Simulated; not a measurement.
Reaction (cleavage of the P–B bond): `C#CBP` + `O[SiH3]` → `[SiH3]OP` + `BC#C`

Program: an electronic-structure code. Geometries: PBE0-D4/def2-TZVP. ΔE: electronic, gas phase. CCSD(T)/CBS is the MP2 limit (def2-TZVPP, def2-QZVPP) plus CCSD(T) − MP2 in def2-TZVPP, frozen cores. DFT in def2-TZVPP. Each species was taken in one conformer, which may not be the lowest.

```csv
level,ΔE (kJ/mol)
PBE-D4,60.5
r2SCAN,54.4
CCSD(T)/def2-SVP,54.6
MP2/def2-QZVPP,46.4
```

Q: What does CCSD(T)/CBS give? (Best estimate.)

A: The calculation gave: +44.6 kJ/mol. The listed levels differ from it by 15.9, 9.8, 10.0, 1.8 kJ/mol.

Largest T1 diagnostic among the species: 0.017.

From BLYP to BHLYP (50 % exact exchange), in def2-TZVPP and without D4, ΔE moves by −10.4 kJ/mol. At CCSD(T), def2-SVP lies +10.0 kJ/mol from the extrapolated value and def2-TZVPP +0.5 kJ/mol.

CCSD(T)/CBS has its own doubt, a few kJ/mol and more with outer-core shells, so smaller differences from it don't rank the levels.

Wall-clock times of runs on species here (6 to 8 atoms): CCSD(T)/def2-SVP single point (4 runs), 0.4 to 1.9 s each; PBE0-D4/def2-TZVP vibrational analysis (3 runs), 22 to 94 s each. They ran on 2 threads of AMD EPYC 7B13 or Arm Neoverse V1 (where recorded). Some hosts were shared, and the program was a development build.
